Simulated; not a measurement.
Ac0.9+, 88.1 electrons, occupied as [Ar] 3d10 4s2 4p5.1 4d10 4f14 5s2 5p6 5d10 6s2 6p6 6d1 7s2 (fractional occupations, a model configuration). All-electron calculation, Dirac Kohn-Sham, PBE, spin-unpolarised, spherical densities, point nucleus; open shells are shared between the two j in proportion to 2j + 1. Program: a radial shooting solver on a logarithmic mesh with Libxc functionals.

Normalised radial functions P(r) = r R(r) (large component), r in bohr:

r           5d5/2    6d3/2
0.001998   0.0001   0.0001
0.002751   0.0002   0.0002
0.003759   0.0005   0.0003
0.005176   0.0013   0.0007
0.007071   0.0031   0.0015
0.009738   0.0073   0.0033
0.0133     0.0165   0.0068
0.01832    0.0365   0.0141
0.02503    0.0751   0.0275
0.03447    0.1462   0.0511
0.04709    0.2532   0.0851
0.06485    0.3836   0.1239
0.08859    0.4596   0.1416
0.122      0.3542   0.0988
0.1667    -0.0114  -0.0221
0.2295    -0.4955  -0.1658
0.3136    -0.6397  -0.1837
0.4318    -0.1300   0.0061
0.5947     0.7260   0.2587
0.8124     1.1881   0.2899
1.119      0.9753  -0.0046
1.528      0.4836  -0.4094
2.105      0.1377  -0.6510
2.876      0.0217  -0.6107
3.96       0.0015  -0.3978
5.41       0.0000  -0.1773
7.45       0.0000  -0.0475
10.18      0.0000  -0.0069

5d5/2: eigenvalue -93.182 eV, 2 radial nodes at r = 0.165, 0.454 bohr, <r> = 0.950 bohr, 90 % of the charge inside 1.38 bohr. 6d3/2: eigenvalue -9.119 eV, 3 radial nodes at r = 0.159, 0.429, 1.11 bohr, <r> = 2.83 bohr, 90 % of the charge inside 4.27 bohr.

Cost: the run behind this needed 0.21 s of wall time on one thread (processor not recorded).
